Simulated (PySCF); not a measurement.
Static response to an electric field

C4H4BF3.
Cartesian coordinates in Å at the GFN2-xTB level; atoms count from 1:
```
atom  x, y, z in Å
F1     2.5792    0.6753    0.6327
C2     1.9493   -0.2785   -0.0834
C3     0.6564   -0.4454   -0.0275
C4    -0.5438   -1.1409   -0.4500
C5    -0.6302    0.0153    0.5557
B6    -1.2180    1.3860    0.1222
F7    -1.8043    2.2120    0.9645
F8    -1.1921    1.8092   -1.1267
H9     2.6382   -0.8629   -0.6756
H10   -0.7243   -2.1395   -0.0796
H11   -0.9164   -0.9636   -1.4487
H12   -0.7929   -0.2677    1.5904
```

Level: wB97X-D/def2-SVPD (PySCF), static field, nuclei fixed, core orbitals frozen in the response. The polarisability tensor in these axes (au):

```
x   73.13 -1.67 -1.59
y   -1.67 56.39  4.52
z   -1.59  4.52 50.18
```

Problem. What are the eigenvalues, a third of the trace, and Δα (Δα² = ½Σ(αi − αj)² over the three pairs)?

Solution. Principal values 47.79, 58.43 and 73.48 au; mean 59.90 au = 8.88 Å³ = 9.88 × 10⁻⁴⁰ C²·m²/J; Δα = 22.36 au (37 % of the mean).

Problem. What is the dipole moment, and where does it point?

Solution. (-0.32, -2.85, -0.45) D, 2.91 D in size, pointing from the negative to the positive side. Measured along this direction, the outermost atoms are F7 at the negative end and H10 at the positive end.

Problem. Estimate the molar refractivity from the static electronic polarisability.

Solution. Lorentz–Lorenz: R = (4π/3)N_A α = 2.5225 cm³/(mol·Å³) × 8.88 Å³ = 22.4 cm³/mol, in the limit of long wavelengths.

Problem. What would n − 1 = 2πNα be for an ideal gas of these molecules at 298.15 K and 1 atm, electronic part alone?

Solution. N = p/kT = 2.4615 × 10¹⁹ cm⁻³, so n − 1 = 2π × N × 8.88 × 10⁻²⁴ cm³ = 1373 × 10⁻⁶ at long wavelengths, for an ideal gas.

Problem. What are the principal values of the traceless quadrupole moment, Θ = ½Σq(3rr − r²1), about the centre of nuclear charge?

Solution. -4.68, 1.94, 2.75 D·Å. The values depend on the origin, since the dipole doesn't vanish. The electronic extent ⟨r²⟩ about the same centre is 1039 bohr², a root-mean-square distance of 2.20 Å for the 60 electrons.

Problem. Along which axes do the principal values lie, and how far do the nuclei extend along each?

Solution. Largest value along (0.99, -0.12, -0.09), where the nuclei span 4.91 Å; middle along (0.15, 0.88, 0.45), 4.14 Å; least along (0.03, -0.46, 0.89), 3.38 Å. The response follows the extents in order.

One conformer (not necessarily the lowest) at the GFN2-xTB geometry, without solvent, vibrations or thermal averaging.

Run time: the TDDFT wB97X-D/def2-SVPD run behind this (12 atoms in its input) took 35 s on one thread (processor not recorded).
